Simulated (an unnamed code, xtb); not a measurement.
Two conformers of C3H9ISn

Structure I: `C[CH2][Sn@H]([CH3])[I]`, a singlet. Structure II: `C[CH2][Sn@H]([CH3])[I]`, a singlet. Both are isolated molecules in the gas phase, relaxed with PBE0-D3(BJ)/def2-SVP.

I (Å):

```yaml
atoms:
  - { symbol: C, position_ang: [-0.1256, 0.3468, -2.1542] }
  - { symbol: C, position_ang: [-1.3950, -0.2161, -1.5298] }
  - { symbol: C, position_ang: [-0.4012, 0.3885, 1.8653] }
  - { symbol: I, position_ang: [-4.1554, -0.5077, 1.2383] }
  - { symbol: Sn, position_ang: [-1.8922, 0.7085, 0.3554] }
  - { symbol: H, position_ang: [0.1022, -0.1483, -3.1126] }
  - { symbol: H, position_ang: [0.7534, 0.2063, -1.5046] }
  - { symbol: H, position_ang: [-0.2100, 1.4254, -2.3630] }
  - { symbol: H, position_ang: [-1.3078, -1.2960, -1.3321] }
  - { symbol: H, position_ang: [-2.2668, -0.0835, -2.1888] }
  - { symbol: H, position_ang: [-2.2843, 2.3732, 0.1832] }
  - { symbol: H, position_ang: [0.5506, 0.8438, 1.5546] }
  - { symbol: H, position_ang: [-0.7278, 0.8419, 2.8109] }
  - { symbol: H, position_ang: [-0.2580, -0.6905, 2.0135] }
```

II (Å):

```xyz
14

C    -1.7799   -2.6190    0.9788
C    -0.6423   -1.6176    1.1070
C    -2.4979    0.9685   -0.5559
I    -0.4728   -1.5065   -2.7797
Sn   -0.6518   -0.1200   -0.4463
H    -1.7438   -3.1500    0.0146
H    -1.7342   -3.3798    1.7751
H    -2.7664   -2.1339    1.0498
H     0.3397   -2.1134    1.0600
H    -0.6822   -1.0756    2.0668
H     0.7169    0.9166   -0.4045
H    -3.3341    0.2601   -0.6326
H    -2.4932    1.6158   -1.4431
H    -2.6243    1.5864    0.3452
```

Problem. Estimate E(II) − E(I) at the level CCSD(T)/def2-SVP + ΔMP2/def2-TZVPP.

Solution. Too close to call at this level: CCSD(T)/def2-SVP + ΔMP2/def2-TZVPP gives E(II) − E(I) = −0.024 eV.

The same difference at several levels:

| level | geometry | E(II) − E(I) (eV) | departure from the last row (eV) | job, with rough time for the two |
| --- | --- | --- | --- | --- |
| PBE0-D3(BJ)/def2-SVP | PBE0-D3(BJ)/def2-SVP | −0.027 | −0.003 | optimisation, 2.5 min |
| HF/def2-SVP | PBE0-D3(BJ)/def2-SVP | 0.000 | +0.024 | part of the CCSD(T) run |
| MP2/def2-SVP | PBE0-D3(BJ)/def2-SVP | −0.022 | +0.002 | part of the CCSD(T) run |
| CCSD(T)/def2-SVP | PBE0-D3(BJ)/def2-SVP | −0.019 | +0.005 | single point |
| CCSD(T)/def2-SVP + ΔMP2/def2-TZVPP | PBE0-D3(BJ)/def2-SVP | −0.024 |  | single point, 3.2 min |

The largest departure from CCSD(T)/def2-SVP + ΔMP2/def2-TZVPP is that of HF/def2-SVP, 0.024 eV. Levels run at GFN2-xTB geometries aren't shown. The last row adds to CCSD(T) the change of the MP2 difference between the two basis sets, here −0.005 eV.

With harmonic frequencies from PBE0-D3(BJ)/def2-SVP (ideal gas, rigid rotor, one conformer each, 1000 K, 1 atm): on the last row, ΔE + ΔZPE = −0.022 eV. A mode under 50 cm⁻¹ makes harmonic enthalpies and free energies unreliable, so none is given.

The correlated steps freeze 11 core orbitals; the filled d shell of I and Sn is correlated, in a basis made for valence electrons. Atoms past krypton carry core potentials in the def2 sets and no spin–orbit term is included. Programs: unnamed code; the last row on 2 threads of Arm Neoverse V1 on a shared host.
